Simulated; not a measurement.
Reactions of ClH3S2Si, SMILES `S[SiH](S)Cl`.

Computed with an electronic-structure code on PBE0-D4/def2-TZVP structures; ΔE is electronic, products minus reactants. CCSD(T)/CBS is the MP2 limit (def2-TZVPP, def2-QZVPP) plus CCSD(T) − MP2 in def2-TZVPP, frozen cores. This one scheme is used for every species. Functionals use def2-TZVPP. def2 core potentials past Kr. For Ga, I, Sn outer-core shells are correlated without core-valence functions, which leaves a few kJ/mol of doubt a bond. Scalar relativity is left out up to krypton. One conformer a species, not always the lowest.

```json
{"reaction": "`S[SiH](S)Cl` + `C=CCF` → `F[SiH](S)S` + `C=CCCl`", "CCSD(T)/CBS(def2) (kJ/mol)": "?"}
{"reaction": "`S[SiH](S)Cl` + `C=N` → `C=N[SiH](S)S` + HCl", "CCSD(T)/CBS(def2) (kJ/mol)": "54"}
{"reaction": "`S[SiH](S)Cl` + `CC(Cl)I` → `C[SiH](S)S` + `ClC(Cl)I`", "CCSD(T)/CBS(def2) (kJ/mol)": "144"}
{"reaction": "`S[SiH](S)Cl` + `[OH][Ga]([OH])[CH2]F` → `FC[SiH](S)Cl` + `[OH][Ga]([OH])[SH]`", "CCSD(T)/CBS(def2) (kJ/mol)": "?"}
{"reaction": "`S[SiH](S)Cl` + `CN[SiH2]O` → `CN[SiH](S)Cl` + `O[SiH2]S`", "CCSD(T)/CBS(def2) (kJ/mol)": "-15"}
{"reaction": "`S[SiH](S)Cl` + `C=NC=N` → `C=N[SiH](S)S` + `N=CCl`", "CCSD(T)/CBS(def2) (kJ/mol)": "86"}
{"reaction": "`S[SiH](S)Cl` + `N=C1[SiH2]S1` → `S[SiH2]S` + `N=C1S[SiH]1Cl`", "CCSD(T)/CBS(def2) (kJ/mol)": "8"}
{"reaction": "`S[SiH](S)Cl` + `CCl` → `S[SiH](Cl)CCl` + H₂S", "CCSD(T)/CBS(def2) (kJ/mol)": "59"}
{"reaction": "`S[SiH](S)Cl` + `FCS[SiH2]Cl` → `S[Si](S)(Cl)Cl` + `FCS[SiH3]`", "CCSD(T)/CBS(def2) (kJ/mol)": "?"}
{"reaction": "`S[SiH](S)Cl` + `[CH3][SnH]([F])[CH2]Cl` → `S[SiH](Cl)CCl` + `[CH3][SnH]([F])[SH]`", "CCSD(T)/CBS(def2) (kJ/mol)": "-26"}
```

Problem. Fill in the missing values. (An estimate is asked.)

Solution. Computed: `S[SiH](S)Cl` + `C=CCF` → `F[SiH](S)S` + `C=CCCl`: -68.1 kJ/mol; `S[SiH](S)Cl` + `[OH][Ga]([OH])[CH2]F` → `FC[SiH](S)Cl` + `[OH][Ga]([OH])[SH]`: -32.0 kJ/mol; `S[SiH](S)Cl` + `FCS[SiH2]Cl` → `S[Si](S)(Cl)Cl` + `FCS[SiH3]`: +3.2 kJ/mol.

Largest T1 diagnostic: 0.017, for `N=C1[SiH2]S1`.

Wall-clock times of runs on species here (2 to 11 atoms): PBE0-D4/def2-TZVPP single point (29 runs), 0.2 to 7 s each on 2 to 4 threads; MP2/def2-QZVPP single point (21 runs), 4.3 to 48 s each on 2 to 4 threads, plus one NVIDIA H100 GPU for one of the runs; PBE0-D4/def2-TZVP relaxation (29 runs), 0.6 to 84 s each on 2 to 4 threads, plus one NVIDIA H100 GPU for 2 of the runs; PBE0-D4/def2-TZVP vibrational analysis (22 runs), 1.5 s to 4 min each on 2 to 4 threads. They ran on various AMD EPYC, Arm Neoverse and Intel Xeon processors (where recorded). Some hosts and some GPUs were shared, so the times are rough. The program was a development build.
